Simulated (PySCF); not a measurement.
Structure problem from calculated spectra and properties.

Formula: C4H11NSi.

* Dipole: 0.97 D [wB97X-D/def2-SVPD]
* Rotational structure: rotational constants A, B, C: 5.118, 2.284, 1.724 GHz [PBE0-D3(BJ)/def2-SVP]
* UV, strongest line: among the 10 lowest singlet transitions: S8 at 8.20 eV (151 nm, f = 0.129) [TDDFT wB97X-D/def2-SVPD]
* Valence photoelectron: vertical ionisation energy: 8.56 eV [ΔSCF wB97X-D/def2-SVPD]
* NMR, other nuclei: isotropic shieldings of nuclei other than C and H, by class: 222 (1 N), 374 (1 Si) ppm [GIAO PBE0/pcSseg-1]
* 1H NMR: chemical shifts (computed TMS as zero) by class: 4.91 (1 H), 4.91 (1 H), 3.12 (1 H), 1.86 (1 H), 1.08 (3 H), 1.01 (1 H), 1.01 (1 H), 0.97 (1 H), -0.17 (1 H) ppm [GIAO PBE0/pcSseg-1]
* Polarisability: 80.7 au [wB97X-D/def2-SVPD]
* 13C NMR: chemical shifts (computed TMS as zero) by class: 54.6 (1 C), 37.0 (1 C), 26.4 (1 C), 10.0 (1 C) ppm [GIAO PBE0/pcSseg-1]

Gas-phase values; electronic properties from PySCF, density fitting. Levels stand in brackets. One conformer (not necessarily the lowest) at the PBE0-D3(BJ)/def2-SVP geometry, without solvent, vibrations or thermal averaging. NMR values are class means; diastereotopic atoms form classes of their own.

**Question.** Propose a structure and show how it fits.

**Answer.** Numbering: `[CH3:1][C@H:2]1[CH2:3][CH2:4][SiH2:5][NH:6]1`. Its formula, C4H11NSi, gives 1 degree of unsaturation: 1 ring and 0 π bonds in the structure found. 4 carbons fall into 4 classes; from least to most shielded: ring sp3 carbon bound to nitrogen [C2] (54.6 ppm), ring CH2 carbon [C3] (37.0 ppm), methyl carbon [C1] (26.4 ppm), ring sp3 carbon bound to silicon [C4] (10.0 ppm). Hydrogen classes from least to most shielded: 1 H on an SiH2 silicon, Si5 (4.91 ppm), 1 H on an SiH2 silicon, Si5 (4.91 ppm), 1 H on an sp3 carbon bound to nitrogen, C2 (3.12 ppm), 1 H on a ring CH2 carbon, C3 (1.86 ppm), 3 H on a methyl carbon, C1 (1.08 ppm), 1 H on a ring CH2 carbon, C3 (1.01 ppm), 1 H on an sp3 carbon bound to silicon, C4 (1.01 ppm), 1 H on an sp3 carbon bound to silicon, C4 (0.97 ppm), 1 H on a silicon-bound nitrogen, N6 (-0.17 ppm). The other shieldings belong to: 222 ppm, silicon-bound nitrogen [N6]; 374 ppm, SiH2 silicon [Si5]. The first electron is taken from the HOMO, whose largest Löwdin shares are 0.54 on the silicon-bound nitrogen, 0.11 on the sp3 carbon bound to nitrogen, 0.10 on the SiH2 silicon and 0.06 on the methine hydrogen. The optimised geometry has point group C1 and is an asymmetric top. Structure: `C[C@H]1CC[SiH2]N1`. Computed isomers that give other values at the same levels: `CN1CCC[SiH2]1` (vertical ionisation energy: 8.06 eV); `CN([SiH3])C1CC1` (rotational constant A: 4.450 GHz; this holds for the one conformer computed); `CN[C@@H]1CC[SiH2]1` (vertical ionisation energy: 8.38 eV). The assignments are read from this structure; whether some other isomer fits the data as well wasn't checked. The mirror image fits equally.

Wall times with 17 atoms in the input: PBE0/pcSseg-1 NMR shielding, 20 s; PBE0-D3(BJ)/def2-SVP geometry optimisation (2 runs), 37 to 38 s each; TDDFT wB97X-D/def2-SVPD (3 runs), 39 s to 2.8 min each. They ran on one thread of AMD EPYC 9R45 or Intel Xeon at 2.5 GHz (where recorded). The times give a sense of scale, and aren't a controlled comparison. Some hosts were shared with other jobs, which can slow a run.
